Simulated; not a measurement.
The numbers below are computed, except where a source is named.
V, configuration [Ar] 3d2 4s2 5s1 (not the ground configuration).

Level of theory: non-relativistic Kohn-Sham, exchange-only PBE, spin-unpolarised, spherical densities, point nucleus (a radial shooting solver on a logarithmic mesh with Libxc functionals).

Energy parts (eV):
| part | energy |
|---|---|
| total | -25642.623 |
| kinetic | 25642.623 |
| electron-nucleus | -60625.518 |
| Hartree | 10524.465 |
| exchange | -1184.194 |

Orbitals (lengths in bohr, moments of r in powers of bohr; r(90%) holds 90 % of the orbital's charge):
| orbital | occ. | eigenvalue (eV) | <r^4> | r(90%) | <r> |
|---|---|---|---|---|---|
| 1s | 2 | -5335.732 | 0.00009306 | 0.119 | 0.06705 |
| 2s | 2 | -605.0549 | 0.02291 | 0.483 | 0.3111 |
| 2p | 6 | -511.9261 | 0.01781 | 0.452 | 0.2752 |
| 3s | 2 | -77.8826 | 1.722 | 1.42 | 0.9474 |
| 3p | 6 | -52.4597 | 2.429 | 1.54 | 1.003 |
| 3d | 2 | -13.0708 | 9.978 | 2.14 | 1.256 |
| 4s | 2 | -8.2701 | 161.4 | 4.41 | 2.959 |
| 4p | 0 | -4.0570 | 465.0 | 5.73 | 3.756 |
| 5s | 1 | -1.1105 | 12240 | 13.1 | 8.838 |
| 4d | 0 | -0.3480 | 29430 | 16.4 | 10.17 |

The highest occupied level is 5s at -1.110 eV. The configuration is held as typed, so some empty levels lie below it. Virial ratio -V/T = 2.00000. The electron density at the nucleus is 8193 e/bohr^3. The density falls to 0.001 e/bohr^3 at r = 4.46 bohr. Summed over all electrons, <r^2> = 122.8 bohr^2, which gives a Langevin (diamagnetic) susceptibility term of -97.3 x 10^-6 cm^3/mol.

The run behind this needed 0.09 s (wall time) on one thread (processor not recorded).
